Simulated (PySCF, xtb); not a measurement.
Al(OH)3(NH3) (AlH₆NO₃), SMILES N.[OH][Al]([OH])[OH] (of its parts, which are bonded in the computed structure), neutral, multiplicity 1. Other conformers were not sampled.

Harmonic wavenumbers (cm⁻¹) from GFN2-xTB run with xtb at its own minimum, in rising order: 97, 98, 113, 206, 206, 207, 280, 282, 302, 349, 351, 368, 407, 424, 425, 661, 861, 862, 1156, 1493, 1493, 3446, 3465, 3466, 3822, 3824, 3824.

Q: What does PBE-D3(BJ)/def2-SVP (PySCF) give at its own minimum? (The exact figures need the calculation; the answer reports its results.)

A: 39, 39, 162, 174, 174, 226, 243, 243, 296, 469, 587, 587, 608, 628, 628, 684, 854, 854, 1110, 1565, 1565, 3386, 3522, 3522, 3815, 3815, 3816. Paired by order, the mean absolute difference is 72 cm⁻¹ and the zero-point energies are 46.4 and 48.0 kcal/mol.
